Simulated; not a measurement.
Reactions of `CNC[TeH]`.

Calculated with an electronic-structure code (gas phase, PBE0-D4/def2-TZVP geometries, no zero-point term in ΔE). CBS: MP2 limit from def2 TZ/QZ plus the TZ coupled-cluster correction, frozen cores. This one scheme is used for every species. Elements past krypton have def2 core potentials. For As, Sn, Te outer-core shells are correlated without core-valence functions, which leaves a few kJ/mol of doubt a bond. Scalar relativity is left out up to krypton. Each species was taken in one conformer, which may not be the lowest.

(1) Order these by ΔE at CCSD(T)/CBS, lowest first. (Best estimate.)
A. `CNC[TeH]` + `C=CC=C` → `C=CC(=C)[TeH]` + `CNC`
B. `CNC[TeH]` + `[CH3][ZnH]` → `[CH3][Zn][TeH]` + `CNC`
C. `CNC[TeH]` + `CC` → `CCC[TeH]` + CH₃NH₂
D. `CNC[TeH]` + `[CH3][SnH]([OH])[SH]` → `C[O][SnH]([CH3])[SH]` + `NC[TeH]`
E. `CNC[TeH]` + H₂S → `CNCS` + H₂Te
F. `CNC[TeH]` + `N[AsH2]` → `N[AsH][TeH]` + `CNC`
G. `CNC[TeH]` + `CO[Si](C)(O)F` → `C[Si](O)(F)[TeH]` + `CNCOC`

Largest T1 diagnostic: 0.014, for `[CH3][ZnH]`.

## Answers

(1) B (-166.6 kJ/mol), F (-99.1 kJ/mol), C (-27.5 kJ/mol), A (-2.5 kJ/mol), E (+18.2 kJ/mol), D (+33.1 kJ/mol), G (+71.3 kJ/mol).

Wall-clock times of runs on species here: PBE0-D4/def2-TZVP vibrational analysis (15 runs), 1.5 s to 3.1 min each. They ran on 2 to 4 threads of various AMD EPYC, Arm Neoverse and Intel Xeon processors (where recorded). Some shared hosts; development build.
